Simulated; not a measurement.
The numbers below are computed, except where a source is named.
Species: Ar6+. Configuration: [Ne] 3s2 (the NIST ground configuration).

Level of theory: non-relativistic Kohn-Sham, r2SCAN, spin-polarised, spherical densities, point nucleus; meta-GGA in the generalised Kohn-Sham scheme (a radial shooting solver on a logarithmic mesh with Libxc functionals).

Energy parts (hartree):
part                       energy
total                  -516.13306
kinetic                 515.70775
electron-nucleus      -1176.96708
Hartree                 172.84055
exchange-correlation    -27.71428

Orbitals (lengths in bohr, moments of r in powers of bohr; r(90%) holds 90 % of the orbital's charge):
orbital  occ.  eigenvalue (hartree)  r(90%)      <r^4>
1s          2             -119.1055   0.154  0.0002566
2s          2             -15.18028   0.641    0.07161
2p          6             -12.73432   0.615    0.06172
3s          2              -4.25946    1.75      3.935
3p          0              -3.62138    1.84      4.780
4s          0              -1.70294    3.44      61.03

The highest occupied level is 3s at -115.91 eV. For comparison, the ionisation energy in NIST's Atomic Spectra Database is 124.4 eV (semi-empirical). In exact Kohn-Sham theory the highest level is minus the ionisation energy, but local and semilocal functionals leave it too shallow, through self-interaction and a potential that decays too fast; potentials with the right tail come closer. The electron density at the nucleus is 3861 e/bohr^3.

Cost: the run behind this took 0.06 s (wall time) on one thread (processor not recorded).
